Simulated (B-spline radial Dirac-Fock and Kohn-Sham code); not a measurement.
## Binding energies of Bk²⁺

System: Bk²⁺ in the configuration 1s2 2s2 2p6 3s2 3p6 3d10 4s2 4p6 4d10 4f14 5s2 5p6 5d10 5f9 6s2 6p6; nuclear rms radius 5.8153 fm (A = 247).

These are calculated numbers from a radial B-spline solver; the model is Dirac-Fock (average of configuration) total-energy differences with a finite nucleus, the Breit interaction including its frequency dependence, and self-energy and vacuum-polarisation corrections. The model has no electron correlation. Energies are counted from the vacuum level.

All terms are in eV, carry their sign (relaxation lowers the binding energy) and add up to the binding energy; ⟨r⟩ is the mean radius of the orbital in the initial state.

```csv
subshell,−ε (Koopmans),relaxation,Breit,self-energy,vacuum polarisation,binding energy,⟨r⟩ (bohr)
K (1s),132568.3,-111.45,-578.38,-424.90,115.02,131568.5,0.013
L1 (2s),25479.9,-67.53,-73.84,-72.13,19.00,25285.4,0.052
L2 (2p1/2),24591.2,-73.75,-122.33,-8.32,2.72,24389.5,0.042
L3 (2p3/2),19589.7,-66.56,-62.41,-6.73,-0.54,19453.4,0.053
M1 (3s),6639.7,-39.52,-14.96,-16.98,4.49,6572.8,0.136
M2 (3p1/2),6234.5,-41.26,-25.15,-2.42,0.72,6166.4,0.127
M3 (3p3/2),5055.1,-37.27,-11.97,-1.84,-0.17,5003.9,0.147
M4 (3d3/2),4425.3,-41.20,-10.88,1.01,-0.19,4374.0,0.126
M5 (3d5/2),4195.2,-39.93,-7.21,0.43,-0.18,4148.3,0.132
N1 (4s),1800.6,-19.79,-3.56,-4.62,1.23,1773.9,0.293
N2 (4p1/2),1613.6,-20.02,-6.09,-0.58,0.19,1587.1,0.291
N3 (4p3/2),1294.2,-17.90,-2.48,-0.43,-0.06,1273.3,0.328
N4 (4d3/2),998.3,-18.30,-1.91,0.30,-0.06,978.4,0.322
N5 (4d5/2),940.4,-17.69,-1.01,0.15,-0.05,921.8,0.333
N6 (4f5/2),550.3,-18.80,-0.14,0.27,-0.04,531.6,0.318
N7 (4f7/2),534.7,-18.46,0.27,0.21,-0.04,516.7,0.324
O1 (5s),434.5,-8.92,-0.84,-1.19,0.32,423.9,0.606
O2 (5p1/2),356.8,-8.56,-1.39,-0.12,0.04,346.8,0.627
O3 (5p3/2),277.2,-7.28,-0.47,-0.09,-0.02,269.3,0.704
O4 (5d3/2),160.7,-6.32,-0.26,0.08,-0.02,154.1,0.779
O5 (5d5/2),148.4,-5.92,-0.08,0.05,-0.01,142.5,0.806
"O6,7 (5f)",23.88,-3.03,0.09,0.03,-0.01,20.97,1.223
P1 (6s),78.98,-1.85,-0.16,-0.24,0.07,76.79,1.355
P2 (6p1/2),53.95,-1.54,-0.23,-0.02,0.01,52.18,1.496
P3 (6p3/2),40.43,-0.97,-0.06,-0.01,0.00,39.39,1.748
```

For the deepest level, K (1s), the Breit terms make up -0.440 % of the binding energy, QED -0.236 % and orbital relaxation -0.085 %.

Going to the tabulated ground configuration of the next ion removes an electron from O6,7 (5f), computed at 20.97 eV. NIST lists 21.6 ± 0.4 eV as the ionisation energy of this species (semi-empirical), +0.63 eV from the computed value. Where a p, d or f shell is open in either ion the computed value averages over both j values and all terms, while the table refers to the lowest levels; that difference holds spin-orbit splitting (largest in heavy or highly charged ions), term energies where several electrons share open shells, and correlation, and it can reach 10 % or more.
